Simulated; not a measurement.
Ideal-gas functions of AlBr₂H (`[Br][AlH][Br]`) at 298.15 K and 1 bar, from a frequency run at PBE0-D4/def2-TZVP.

Molar mass 187.8 g/mol, point group C2v (symmetry number 2), electronic degeneracy 1, moments of inertia 36.897, 592.333, 629.231 u Å². Harmonic wavenumbers (cm⁻¹, unscaled): 106, 363, 432, 480, 635, 2001.

Use S(trans) = R[1.5 ln M + 2.5 ln T − 1.1517]; rotational temperatures θ = 24.2544 K / I; S(rot) = R[ln(√π/σ · √(T³/θAθBθC)) + 1.5]; for each mode x = 1.438777 ν̃/T, S = R[x/(eˣ − 1) − ln(1 − e⁻ˣ)] and H = RT x/(eˣ − 1); 1 cm⁻¹ = 0.0119627 kJ/mol; R = 8.31446 J/(mol·K).

Question: By hand: the entropy, in J/(mol·K).

Answer: Translation 174.1. Rotation: θ = 0.6574, 0.0409, 0.0385 K, giving 111.1. Vibration, mode by mode: 13.98, 4.64, 3.57, 2.97, 1.65, 0.01, in all 26.8. Electronic 0.0. Sum 312.0 J/(mol·K).

Question: By hand: H − E and G − E in kJ/mol, counted from the electronic energy.

Answer: Zero-point energy ½ × 4017 × 0.0119627 = 24.0; thermal vibration 4.5; translation, rotation and pV give 4 RT = 9.9. H − E = 38.4 kJ/mol, and G − E = 38.4 − 298.15 × 312.0/1000 = -54.6 kJ/mol.

Vibration gives 9 % of the entropy, 14.0 J/(mol·K) of it from the mode under 150 cm⁻¹: soft modes count most, and the harmonic formula is weakest for them.

Wall-clock times of runs on this molecule (4 atoms): PBE0-D4/def2-TZVP relaxation, 11 s; PBE0-D4/def2-TZVP vibrational analysis, 33 s. They ran on 2 threads (processor not recorded). The program was a development build.
